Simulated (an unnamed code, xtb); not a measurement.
## C3H8O2SSi: 7 structures ranked

7 gas-phase structures of C3H8O2SSi, from a drawn sample of its isomers (lower ones may exist). Each was relaxed with GFN2-xTB; where two conformers were screened, the lower at r2SCAN-D4/def2-SVP is listed:

A. `O[SiH](O)SC1CC1`, a singlet
B. `O[Si@@H]1C[C@@H](S)CO1`, a singlet
C. `O[SiH2]O[C@@H]1CCS1`, a singlet
D. `CS[SiH2]OC(C)=O`, a singlet
E. `CS[SiH]1OCCO1`, a singlet
F. `SC1CO[SiH2]OC1`, a singlet
G. `C=C(O[SiH2]O)SC`, a singlet

Question: Estimate their order in r2SCAN-D4/def2-SVP energy at these geometries, lowest first.

Answer: Calculated order at r2SCAN-D4/def2-SVP: E (0.0), A (0.5), B (2.0), D (2.8), F (18.5), C (23.8), G (27.0) kcal/mol. Less than 1 kcal/mol parts E and A; B and D, so the order within those pairs means little. CCSD(T)/def2-SVP + ΔMP2/def2-TZVPP after further relaxation puts A lowest instead.

Energies above the lowest of each column, in kcal/mol; the last columns are at PBE0-D3(BJ)/def2-SVP geometries and were run for some of them only (a dash: not run or not comparable):

```json
{"structure": "E", "GFN2-xTB": "0.0", "HF/STO-3G": "0.0", "r2SCAN-D4/def2-SVP": "0.0", "PBE0-D3(BJ)/def2-SVP": "0.0", "CCSD(T)/def2-SVP + ΔMP2/def2-TZVPP": "1.8"}
{"structure": "A", "GFN2-xTB": "9.6", "HF/STO-3G": "50.0", "r2SCAN-D4/def2-SVP": "0.5", "PBE0-D3(BJ)/def2-SVP": "1.9", "CCSD(T)/def2-SVP + ΔMP2/def2-TZVPP": "0.0"}
{"structure": "B", "GFN2-xTB": "10.6", "HF/STO-3G": "19.2", "r2SCAN-D4/def2-SVP": "2.0", "PBE0-D3(BJ)/def2-SVP": "2.8", "CCSD(T)/def2-SVP + ΔMP2/def2-TZVPP": "3.0"}
{"structure": "D", "GFN2-xTB": "15.3", "HF/STO-3G": "23.5", "r2SCAN-D4/def2-SVP": "2.8", "PBE0-D3(BJ)/def2-SVP": "5.8", "CCSD(T)/def2-SVP + ΔMP2/def2-TZVPP": "13.2"}
{"structure": "F", "GFN2-xTB": "5.5", "HF/STO-3G": "27.3", "r2SCAN-D4/def2-SVP": "18.5", "PBE0-D3(BJ)/def2-SVP": "18.8", "CCSD(T)/def2-SVP + ΔMP2/def2-TZVPP": "–"}
{"structure": "C", "GFN2-xTB": "11.0", "HF/STO-3G": "42.0", "r2SCAN-D4/def2-SVP": "23.8", "PBE0-D3(BJ)/def2-SVP": "–", "CCSD(T)/def2-SVP + ΔMP2/def2-TZVPP": "–"}
{"structure": "G", "GFN2-xTB": "21.3", "HF/STO-3G": "63.2", "r2SCAN-D4/def2-SVP": "27.0", "PBE0-D3(BJ)/def2-SVP": "–", "CCSD(T)/def2-SVP + ΔMP2/def2-TZVPP": "–"}
```

CCSD(T)/def2-SVP + ΔMP2/def2-TZVPP puts A lowest of those it was run on; GFN2-xTB picks E, HF/STO-3G picks E, r2SCAN-D4/def2-SVP picks E, PBE0-D3(BJ)/def2-SVP picks E. CCSD(T)/def2-SVP + ΔMP2/def2-TZVPP orders those it was run on as A (0.0), E (1.8), B (3.0), D (13.2) kcal/mol. Flexible structures stand in one conformer each, not always the lowest. Frequencies (GFN2-xTB) were run for A, B, D, E alone. The ΔMP2 step shifts differences by up to 11.3 kcal/mol, which makes them less sure. ΔMP2 is the change of the MP2 energy from the smaller to the larger basis.

Over these structures GFN2-xTB departs from r2SCAN-D4/def2-SVP by 8.8 kcal/mol on average once a common shift is removed. The r2SCAN-D4/def2-SVP energy: about 1.8 s on a shared host (unnamed code).

Hardware for the timed runs behind this: 4 threads of Arm Neoverse V2. The machines were shared, and the unnamed code was a development build.
